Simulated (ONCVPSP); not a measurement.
## Cutoff test, palladium, ONCV

```
Element                 : palladium (Pd)
Generator               : ONCVPSP 4.0.1
Type                    : optimised norm-conserving Vanderbilt (ONCV)
Functional              : PBEsol
Relativity              : scalar-relativistic
Frozen core             : [Ar] 3d10
Valence charge          : 18
Reference configuration : 4s2 4p6 4d9.5 (charge +0.5)
Partial waves           : 4s: rc 1.00 bohr, ncon 5, nbas 8, qcut 5.4 1/bohr, 2 projectors, debl 3.8 Ha; 4p: rc 1.40 bohr, ncon 4, nbas 8, qcut 11 1/bohr, 2 projectors, debl 1.9 Ha; 4d: rc 1.65 bohr, ncon 4, nbas 8, qcut 9.4 1/bohr, 1 projector; f scattering state at 0.05 Ha: rc 1.70 bohr, ncon 3, nbas 6, qcut 5.7 1/bohr, 1 projector
Local potential         : polynomial inside 0.90 bohr (lpopt 1, dvloc0 1 Ha)
Core correction         : Teter function fitted to the true core (icmod 2), fcfact 0.4
```

In the p channel the program set the typed energies aside and used -2.073, 0.250 Ha.

Task: For each optimised wave give the share of its norm inside rc, the residual kinetic energy above qcut (Ha) and the cutoffs (Ha) for errors of 10, 1, 0.1 and 0.01 mHa per electron.

Result:

```json
{"wave": "4s", "norm inside rc": "0.604", "residual KE": "2.3e-01", "10 mHa": "112.4", "1 mHa": "149.2", "0.1 mHa": "172.3", "0.01 mHa": "189.1"}
{"wave": "s projector 2", "norm inside rc": "0.024", "residual KE": "2.6e-02", "10 mHa": "20.1", "1 mHa": "91.2", "0.1 mHa": "198.8", "0.01 mHa": "233.0"}
{"wave": "4p", "norm inside rc": "0.838", "residual KE": "7.3e-08", "10 mHa": "24.8", "1 mHa": "36.5", "0.1 mHa": "44.3", "0.01 mHa": "50.4"}
{"wave": "p projector 2", "norm inside rc": "0.065", "residual KE": "6.0e-08", "10 mHa": "11.7", "1 mHa": "31.9", "0.1 mHa": "41.9", "0.01 mHa": "49.2"}
{"wave": "4d", "norm inside rc": "0.663", "residual KE": "2.4e-07", "10 mHa": "22.5", "1 mHa": "28.8", "0.1 mHa": "34.2", "0.01 mHa": "38.4"}
{"wave": "f projector 1", "norm inside rc": "0.000", "residual KE": "3.9e-07", "10 mHa": "0.2", "1 mHa": "0.4", "0.1 mHa": "1.4", "0.01 mHa": "7.2"}
```

The occupied waves need 149 Ha and 172 Ha for 1 and 0.1 mHa. Rows with under 1 % of the norm inside rc give no meaningful cutoff.

The ONCVPSP run behind this took 4.3 s (wall time) on one thread (processor not recorded).
